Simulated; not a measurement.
Relaxation of In(O)H (start shape: bent 90). Method: PBE/def2-TZVP with def2 ECPs, restricted as run.

Input:
```yaml
crystal:
  periodic: [false, false, false]
  atoms:
    - { symbol: In, position_ang: [-0.0336, 0.0, -0.8523] }
    - { symbol: O, position_ang: [1.2953, 0.0, 0.4766] }
    - { symbol: H, position_ang: [-1.2617, 0.0, 0.3758] }
basis:
  gaussian: { orbitals: def2-TZVP }
hamiltonian:
  xc: pbe
magnetization:
  spin_polarized: false
relax:
  f_tol: 0.004
  max_steps: 150
  escape_saddle: false
```

Output:

```
[...]
integrals: 0.02 GiB planned
583 factors; their error is unknown
mean field: 0.17 GiB planned
mean field evaluation 1: about -7214.1907 eV, gradient 9.3e1 eV
mean field evaluation 2: about -6968.6426 eV, gradient 2.3e2 eV
mean field evaluation 4: about -7213.3564 eV, gradient 8.3e1 eV
mean field evaluation 8: about -7233.0634 eV, gradient 3.0e-1 eV
mean field evaluation 16: about -7233.0587 eV, gradient 1.4e-2 eV
mean field evaluation 32: about -7233.0587 eV, gradient 1.8e-3 eV
mean field evaluation 64: about -7233.0587 eV, gradient 1.5e-5 eV
mean field -7233.05867273 eV, -265.8100034796 hartree, gradient 1.5e-5 eV, S^2 0.000000; 4 other end points of the search recorded, 0 dependent functions left out
the calculation of the forces begins
reference -7233.05872024 eV, -265.8100052254 hartree; 15, 15 occupied and 72, 72 virtual orbitals, 583 factors
relax step   1: F+E_penalty+E_count = -7233.05867273 eV  Δ(F+E_penalty+E_count) = +0.000e0 eV  max|allowed force component| = 1.290e0 eV/Å  Δτ_max = 0.0000 Å  (189 SCF iters, accepted)
these checks for a lower state are left out or cut short: starts, cluster_reference, orbital_swaps, neighbouring_geometries, increment
integrals: 0.02 GiB planned
583 factors; their error is unknown
mean field: 0.17 GiB planned
mean field -7233.47172264 eV, -265.8251827839 hartree, gradient 6.4e-6 eV, S^2 0.000000; 0 other end points of the search recorded, 0 dependent functions left out
the calculation of the forces begins
reference -7233.47177154 eV, -265.8251845810 hartree; 15, 15 occupied and 72, 72 virtual orbitals, 583 factors
relax step   2: F+E_penalty+E_count = -7233.47172264 eV  Δ(F+E_penalty+E_count) = -4.130e-1 eV  max|allowed force component| = 1.636e0 eV/Å  Δτ_max = 0.1943 Å  (38 SCF iters, accepted)
these checks for a lower state are left out or cut short: starts, cluster_reference, orbital_swaps, neighbouring_geometries, increment
integrals: 0.02 GiB planned
583 factors; their error is unknown
mean field: 0.17 GiB planned
mean field -7233.87839624 eV, -265.8401277629 hartree, gradient 2.6e-5 eV, S^2 0.000000; 0 other end points of the search recorded, 0 dependent functions left out
the calculation of the forces begins
reference -7233.87844514 eV, -265.8401295600 hartree; 15, 15 occupied and 72, 72 virtual orbitals, 583 factors
relax step   3: F+E_penalty+E_count = -7233.87839624 eV  Δ(F+E_penalty+E_count) = -4.067e-1 eV  max|allowed force component| = 2.217e0 eV/Å  Δτ_max = 0.1952 Å  (37 SCF iters, accepted)
these checks for a lower state are left out or cut short: starts, cluster_reference, orbital_swaps, neighbouring_geometries, increment
integrals: 0.02 GiB planned
583 factors; their error is unknown
mean field: 0.17 GiB planned
mean field -7234.28257007 eV, -265.8549808772 hartree, gradient 1.1e-5 eV, S^2 0.000000; 0 other end points of the search recorded, 0 dependent functions left out
the calculation of the forces begins
reference -7234.28261850 eV, -265.8549826568 hartree; 15, 15 occupied and 72, 72 virtual orbitals, 583 factors
relax step   4: F+E_penalty+E_count = -7234.28257007 eV  Δ(F+E_penalty+E_count) = -4.042e-1 eV  max|allowed force component| = 1.838e0 eV/Å  Δτ_max = 0.1947 Å  (36 SCF iters, accepted)
these checks for a lower state are left out or cut short: starts, cluster_reference, orbital_swaps, neighbouring_geometries, increment
integrals: 0.02 GiB planned
583 factors; their error is unknown
mean field: 0.17 GiB planned
mean field evaluation 96: about -7234.5869 eV, gradient 8.2e-5 eV
mean field -7234.58685269 eV, -265.8661630574 hartree, gradient 1.5e-5 eV, S^2 0.000000; 0 other end points of the search recorded, 0 dependent functions left out
the calculation of the forces begins
reference -7234.58690111 eV, -265.8661648368 hartree; 15, 15 occupied and 72, 72 virtual orbitals, 583 factors
relax step   5: F+E_penalty+E_count = -7234.58685269 eV  Δ(F+E_penalty+E_count) = -3.043e-1 eV  max|allowed force component| = 1.832e0 eV/Å  Δτ_max = 0.1997 Å  (34 SCF iters, accepted)
these checks for a lower state are left out or cut short: starts, cluster_reference, orbital_swaps, neighbouring_geometries, increment
integrals: 0.02 GiB planned
583 factors; their error is unknown
mean field: 0.17 GiB planned
mean field -7234.76237687 eV, -265.8726134520 hartree, gradient 9.3e-6 eV, S^2 0.000000; 0 other end points of the search recorded, 0 dependent functions left out
the calculation of the forces begins
reference -7234.76242595 eV, -265.8726152556 hartree; 15, 15 occupied and 72, 72 virtual orbitals, 583 factors
relax step   6: F+E_penalty+E_count = -7234.76237687 eV  Δ(F+E_penalty+E_count) = -1.755e-1 eV  max|allowed force component| = 1.289e0 eV/Å  Δτ_max = 0.2000 Å  (34 SCF iters, accepted)
these checks for a lower state are left out or cut short: starts, cluster_reference, orbital_swaps, neighbouring_geometries, increment
integrals: 0.02 GiB planned
583 factors; their error is unknown
mean field: 0.17 GiB planned
mean field -7234.77921118 eV, -265.8732321015 hartree, gradient 8.4e-6 eV, S^2 0.000000; 0 other end points of the search recorded, 0 dependent functions left out
the calculation of the forces begins
reference -7234.77926017 eV, -265.8732339018 hartree; 15, 15 occupied and 72, 72 virtual orbitals, 583 factors
relax step   7: F+E_penalty+E_count = -7234.77921118 eV  Δ(F+E_penalty+E_count) = -1.683e-2 eV  max|allowed force component| = 1.298e-1 eV/Å  Δτ_max = 0.0147 Å  (29 SCF iters, accepted)
these checks for a lower state are left out or cut short: starts, cluster_reference, orbital_swaps, neighbouring_geometries, increment
integrals: 0.02 GiB planned
583 factors; their error is unknown
mean field: 0.17 GiB planned
mean field -7234.77952853 eV, -265.8732437638 hartree, gradient 8.3e-6 eV, S^2 0.000000; 0 other end points of the search recorded, 0 dependent functions left out
the calculation of the forces begins
reference -7234.77957753 eV, -265.8732455647 hartree; 15, 15 occupied and 72, 72 virtual orbitals, 583 factors
relax step   8: F+E_penalty+E_count = -7234.77952853 eV  Δ(F+E_penalty+E_count) = -3.173e-4 eV  max|allowed force component| = 4.028e-3 eV/Å  Δτ_max = 0.0038 Å  (31 SCF iters, accepted)
these checks for a lower state are left out or cut short: starts, cluster_reference, orbital_swaps, neighbouring_geometries, increment
integrals: 0.02 GiB planned
583 factors; their error is unknown
mean field: 0.17 GiB planned
mean field evaluation 128: about -7234.7795 eV, gradient 2.1e-5 eV
mean field -7234.77952936 eV, -265.8732437943 hartree, gradient 3.0e-5 eV, S^2 0.000000; 0 other end points of the search recorded, 0 dependent functions left out
the calculation of the forces begins
reference -7234.77957836 eV, -265.8732455952 hartree; 15, 15 occupied and 72, 72 virtual orbitals, 583 factors
relax step   9: F+E_penalty+E_count = -7234.77952936 eV  Δ(F+E_penalty+E_count) = -8.282e-7 eV  max|allowed force component| = 1.161e-4 eV/Å  Δτ_max = 0.0003 Å  (18 SCF iters, accepted)
integrals: 0.02 GiB planned
583 factors; their error is unknown
mean field: 0.17 GiB planned
mean field -7234.77952936 eV, -265.8732437943 hartree, gradient 3.0e-5 eV, S^2 0.000000; 1 other end points of the search recorded, 0 dependent functions left out
the calculation of the forces begins
reference -7234.77957836 eV, -265.8732455952 hartree; 15, 15 occupied and 72, 72 virtual orbitals, 583 factors
Total energy: -7234.77957836 eV, -265.8732455952 hartree
Atom 0 at    -0.054164     0.000000    -0.002812 Å, force     0.000013    -0.000000     0.000116 eV/Å
Atom 1 at     1.782243    -0.000000     0.092621 Å, force     0.000047     0.000000    -0.000053 eV/Å
Atom 2 at    -1.728079    -0.000000    -0.089709 Å, force    -0.000060     0.000000    -0.000063 eV/Å
Dipole moment:    -0.911820     0.000000    -0.047389 e Å
```

Vibrations at the relaxed geometry, end of the output:

```
the calculation of the forces begins
reference -7234.77953698 eV, -265.8732440741 hartree; 15, 15 occupied and 72, 72 virtual orbitals, 583 factors
these checks for a lower state are left out or cut short: stability, starts, cluster_reference, orbital_swaps, neighbouring_geometries, increment
integrals: 0.02 GiB planned
583 factors; their error is unknown
mean field: 0.17 GiB planned
mean field -7234.77948841 eV, -265.8732422895 hartree, gradient 1.2e-6 eV, S^2 0.000000; 0 other end points of the search recorded, 0 dependent functions left out
the calculation of the forces begins
reference -7234.77953757 eV, -265.8732440961 hartree; 15, 15 occupied and 72, 72 virtual orbitals, 583 factors
Total energy: -7234.77957743 eV, -265.8732455609 hartree
Atom 0 at    -0.054164     0.000000    -0.002812 Å, force     0.000050    -0.000000     0.000129 eV/Å
Atom 1 at     1.782243     0.000000     0.092620 Å, force     0.000013     0.000000    -0.000059 eV/Å
Atom 2 at    -1.728079     0.000000    -0.089709 Å, force    -0.000063     0.000000    -0.000069 eV/Å
Dipole moment:    -0.911822    -0.000000    -0.047389 e Å
Vibrations: 461.19 461.19 790.96 1872.58 cm⁻¹, zero-point energy 0.222298 eV
```

Outcome: the intended bonds are there, in a shape that is linear; minimum. Bonds are judged by distance (1.2 times the sum of covalent radii, 1.32 for bridging hydrogen, 1.5 where pieces are held stiffly; atoms across a flat four-ring of two O, N, S or halogen bridges, and doubly bridged s-block atoms, are not joined).
